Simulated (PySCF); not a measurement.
Field gradients from PBE0/pcSseg-1 densities (PySCF, non-relativistic) at GFN2-xTB geometries, isolated species, one conformer each; χzz is the principal value of largest magnitude, with Q(14N) = 0.02044 b, Q(17O) = −0.0256 b. GFN2-xTB bond lengths can be off by several hundredths of an ångström, more for odd bonds, and the gradients follow them. These gradients aren't converged with respect to the basis.

Q: These 14N couplings (χzz in MHz, η) are listed in rising order: (-5.453, 0.38); (-5.051, 0.66); (-4.705, 0.05); (-3.638, 0.06); (-3.218, 0.53); (-2.981, 0.48). Assign them to: the amide nitrogen of `NC(=O)[C@@H]1[SiH2]O[Si@@H]1O[SiH3]`; N12 (pyridine-type nitrogen) in `[CH3:1][c:2]1[cH:3][cH:4][cH:5][cH:6][c:7]1-[n:8]1[cH:9][cH:10][n:11][n:12]1`; N8 (pyrrole-type nitrogen) in `[CH3:1][c:2]1[cH:3][cH:4][cH:5][cH:6][c:7]1-[n:8]1[n:9][cH:10][cH:11][n:12]1`; the pyridine-type nitrogen of `C1=CP(c2ccncc2)CC1`; N6 (pyrrole-type nitrogen) in `[CH3:1][c:2]1[cH:3][cH:4][c:5](-[n:6]2[cH:7][n:8][cH:9][n:10]2)[cH:11][cH:12]1`; the pyrrole-type nitrogen of `[SiH3]Oc1csc2cc[nH]c12`.

A: -5.453 MHz, η 0.38: the pyridine-type nitrogen of `C1=CP(c2ccncc2)CC1`; -5.051 MHz, η 0.66: N12 (pyridine-type nitrogen) in `[CH3:1][c:2]1[cH:3][cH:4][cH:5][cH:6][c:7]1-[n:8]1[cH:9][cH:10][n:11][n:12]1`; -4.705 MHz, η 0.05: the amide nitrogen of `NC(=O)[C@@H]1[SiH2]O[Si@@H]1O[SiH3]`; -3.638 MHz, η 0.06: the pyrrole-type nitrogen of `[SiH3]Oc1csc2cc[nH]c12`; -3.218 MHz, η 0.53: N8 (pyrrole-type nitrogen) in `[CH3:1][c:2]1[cH:3][cH:4][cH:5][cH:6][c:7]1-[n:8]1[n:9][cH:10][cH:11][n:12]1`; -2.981 MHz, η 0.48: N6 (pyrrole-type nitrogen) in `[CH3:1][c:2]1[cH:3][cH:4][c:5](-[n:6]2[cH:7][n:8][cH:9][n:10]2)[cH:11][cH:12]1`.

Question: Rank these 17O sites by the size of the quadrupole coupling, smallest first.
A. O6 (siloxane oxygen) in `[NH2:1][C:2](=[O:3])[C@@H:4]1[SiH2:5][O:6][Si@@H:7]1[O:8][SiH3:9]`
B. The aldehyde oxygen of `CC#C/C(F)=C(\C#N)C=O`
C. The ring oxygen of `Fc1cccc2cnoc12`
D. The furan-type oxygen of `Fc1ccc2ncoc2c1`
E. The silyl ether oxygen of `[SiH3]Oc1csc2cc[nH]c12`
F. O1 (phosphoryl oxygen) in `[O:1]=[P:2]([OH:3])([OH:4])[c:5]1[cH:6][cH:7][c:8]([Cl:9])[cH:10][cH:11]1`

Answer: F (4.566 MHz), A (4.955 MHz), D (8.935 MHz), E (10.05 MHz), C (11.59 MHz), B (12.43 MHz).

All sites together:

```
nucleus                                                                                                          site  Vzz (au)     η  χzz (MHz)
    14N                                                     the amide nitrogen of NC(=O)[C@@H]1[SiH2]O[Si@@H]1O[SiH3]    -0.980  0.05     -4.705
    14N  N12 (pyridine-type nitrogen) in [CH3:1][c:2]1[cH:3][cH:4][cH:5][cH:6][c:7]1-[n:8]1[cH:9][cH:10][n:11][n:12]1    -1.052  0.66     -5.051
    14N    N8 (pyrrole-type nitrogen) in [CH3:1][c:2]1[cH:3][cH:4][cH:5][cH:6][c:7]1-[n:8]1[n:9][cH:10][cH:11][n:12]1    -0.670  0.53     -3.218
    14N                                                              the pyridine-type nitrogen of C1=CP(c2ccncc2)CC1    -1.135  0.38     -5.453
    14N  N6 (pyrrole-type nitrogen) in [CH3:1][c:2]1[cH:3][cH:4][c:5](-[n:6]2[cH:7][n:8][cH:9][n:10]2)[cH:11][cH:12]1    -0.621  0.48     -2.981
    14N                                                           the pyrrole-type nitrogen of [SiH3]Oc1csc2cc[nH]c12    -0.757  0.06     -3.638
    17O                                                                       the furan-type oxygen of Fc1ccc2ncoc2c1     1.485  0.20     -8.935
    17O                                                              the silyl ether oxygen of [SiH3]Oc1csc2cc[nH]c12     1.671  0.18     -10.05
    17O                                                                   the aldehyde oxygen of CC#C/C(F)=C(\C#N)C=O    -2.066  0.54      12.43
    17O                     O6 (siloxane oxygen) in [NH2:1][C:2](=[O:3])[C@@H:4]1[SiH2:5][O:6][Si@@H:7]1[O:8][SiH3:9]     0.824  0.15     -4.955
    17O                                                                             the ring oxygen of Fc1cccc2cnoc12     1.926  0.37     -11.59
    17O           O1 (phosphoryl oxygen) in [O:1]=[P:2]([OH:3])([OH:4])[c:5]1[cH:6][cH:7][c:8]([Cl:9])[cH:10][cH:11]1     0.759  0.02     -4.566
```

Cost: 10 timed runs behind this (PBE0/pcSseg-1 NMR shielding; inputs of 14 to 21 atoms) took 35 s to 5.7 min of wall time each (median 51 s), on one thread of various Arm Neoverse and Intel Xeon processors (where recorded). Some hosts were shared with other jobs.
